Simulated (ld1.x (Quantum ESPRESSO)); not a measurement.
**u(r) = r·R(r): atom against pseudo-atom (Pa (Z = 91))**

Columns: radius, all-electron u(r) and pseudo u(r) of the 7p shell (level -1.49 eV) of protactinium in the configuration [Rn] 5f2 6d1 7s1.5 7p0.5; PBE, scalar-relativistic, RRKJ scheme, ld1.x (Quantum ESPRESSO) 7.5.

```json
{"r (bohr)": "0.210", "all-electron": "0.0486", "pseudo": "-0.0005"}
{"r (bohr)": "0.420", "all-electron": "-0.0237", "pseudo": "-0.0022"}
{"r (bohr)": "0.630", "all-electron": "-0.1187", "pseudo": "-0.0055"}
{"r (bohr)": "0.840", "all-electron": "-0.0294", "pseudo": "-0.0109"}
{"r (bohr)": "1.050", "all-electron": "0.0958", "pseudo": "-0.0191"}
{"r (bohr)": "1.260", "all-electron": "0.1759", "pseudo": "-0.0308"}
{"r (bohr)": "1.470", "all-electron": "0.1982", "pseudo": "-0.0464"}
{"r (bohr)": "1.680", "all-electron": "0.1751", "pseudo": "-0.0664"}
{"r (bohr)": "1.890", "all-electron": "0.1230", "pseudo": "-0.0906"}
{"r (bohr)": "2.100", "all-electron": "0.0557", "pseudo": "-0.1189"}
{"r (bohr)": "2.310", "all-electron": "-0.0169", "pseudo": "-0.1506"}
{"r (bohr)": "2.520", "all-electron": "-0.0885", "pseudo": "-0.1849"}
{"r (bohr)": "2.730", "all-electron": "-0.1556", "pseudo": "-0.2209"}
{"r (bohr)": "2.940", "all-electron": "-0.2162", "pseudo": "-0.2574"}
{"r (bohr)": "3.150", "all-electron": "-0.2695", "pseudo": "-0.2933"}
{"r (bohr)": "3.360", "all-electron": "-0.3154", "pseudo": "-0.3275"}
{"r (bohr)": "3.570", "all-electron": "-0.3540", "pseudo": "-0.3591"}
{"r (bohr)": "3.780", "all-electron": "-0.3857", "pseudo": "-0.3872"}
{"r (bohr)": "3.990", "all-electron": "-0.4109", "pseudo": "-0.4111"}
{"r (bohr)": "4.200", "all-electron": "-0.4301", "pseudo": "-0.4301"}
{"r (bohr)": "4.410", "all-electron": "-0.4438", "pseudo": "-0.4438"}
{"r (bohr)": "4.620", "all-electron": "-0.4526", "pseudo": "-0.4526"}
{"r (bohr)": "4.830", "all-electron": "-0.4571", "pseudo": "-0.4571"}
{"r (bohr)": "5.040", "all-electron": "-0.4579", "pseudo": "-0.4579"}
{"r (bohr)": "5.250", "all-electron": "-0.4553", "pseudo": "-0.4553"}
{"r (bohr)": "5.460", "all-electron": "-0.4501", "pseudo": "-0.4501"}
```

Q: How many radial nodes do the two functions have?

A: The all-electron 7p function has n − l − 1 = 5 (the table is too coarse to show those close to the nucleus); the pseudo-wave has 0, since the states of the same l below it are removed with the core.

Q: At about which radius was the pseudo-wave matched?

A: 4.20 bohr, where the columns begin to agree (steps of 0.21 bohr).

Q: Where does each function peak?

A: Outermost all-electron maximum near 5.04 bohr, pseudo maximum near 5.04 bohr (to the table’s step).

Q: Is the pseudo-wave norm-conserving?

A: Yes: the RRKJ scheme keeps the norm inside the radius equal to the all-electron one, which fixes the energy derivative of the logarithmic derivative at the level.

Timing: the calculation behind this took 2.6 s on one thread (processor not recorded).
